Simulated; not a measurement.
The numbers below are computed, except where a source is named.
All-electron atom: U7+ in [Hg] 6p5.

Code: a radial shooting solver on a logarithmic mesh with Libxc functionals. Model: scalar-relativistic Kohn-Sham, LB94 model potential, spin-polarised, spherical densities, finite nucleus; open shells are filled with parallel spins first (spin-orbit coupling, left out, can overturn this in heavy ions); Fermi nuclear charge, rms radius 5.8571 fm.

Energy parts (eV):
part                   energy
kinetic             895511.84
electron-nucleus  -1919130.06
Hartree             275750.68
(The LB94 potential has no energy functional, so no total or exchange-correlation energy is given.)

Orbitals (lengths in bohr, moments of r in powers of bohr; <r^-3> diverges for s and p1/2; r(90%) holds 90 % of the orbital's charge):
orbital  occ.  eigenvalue (eV)  <r^-3>  r(90%)       <r^4>   <1/r>
1s up       1        -116373.2       -  0.0252   1.949e-07   122.7
1s down     1        -116373.2       -  0.0252   1.949e-07   122.7
2s up       1        -21864.65       -  0.0894  0.00002667   28.93
2s down     1        -21864.61       -  0.0894  0.00002667   28.93
2p up       3        -18200.74   47770  0.0872  0.00002423   24.19
2p down     3        -18200.69   47770  0.0872  0.00002423   24.19
3s up       1        -5604.979       -   0.217   0.0009399   10.66
3s down     1        -5604.940       -   0.217   0.0009399   10.66
3p up       3        -4587.523   11580   0.227    0.001118   9.333
3p down     3        -4587.486   11580   0.227    0.001118   9.332
3d up       5        -3700.235    1288   0.214   0.0008631   8.663
3d down     5        -3700.204    1288   0.214   0.0008631   8.663
4s up       1        -1504.412       -   0.458     0.01914   4.642
4s down     1        -1504.368       -   0.458     0.01914   4.642
4p up       3        -1173.059    3022   0.498     0.02649   4.086
4p down     3        -1173.026    3022   0.498     0.02649   4.086
4d up       5        -837.4695   307.2   0.528     0.03319   3.697
4d down     5        -837.4434   307.2   0.528     0.03319   3.697
4f up       7        -481.7072   69.09   0.547     0.03788   3.363
4f down     7        -481.6794   69.09   0.547     0.03788   3.363
5s up       1        -412.5080       -   0.935      0.3370   2.117
5s down     1        -412.4291       -   0.936      0.3375   2.116
5p up       3        -308.3499   735.7    1.06      0.5474   1.827
5p down     3        -308.3206   734.9    1.06      0.5487   1.826
5d up       5        -198.2418   62.10    1.25       1.053   1.531
5d down     5        -198.3217   61.95    1.25       1.055   1.530
6s up       1        -137.6820       -    1.92       6.032  0.9723
6s down     1        -137.7778       -    1.92       5.961  0.9760
6p up       3        -107.9837   163.1    2.25       11.18  0.8172
6p down     2        -107.8226   165.6    2.24       11.05  0.8215

The highest occupied level is 6p down at -107.82 eV. The density falls to 0.001 e/bohr^3 at r = 3.08 bohr. The electron density at the nucleus is 6.776e+06 e/bohr^3 (large components only). Spin moment in Bohr magnetons: 1.

The calculation behind this took 0.33 s of wall time on one thread (processor not recorded).
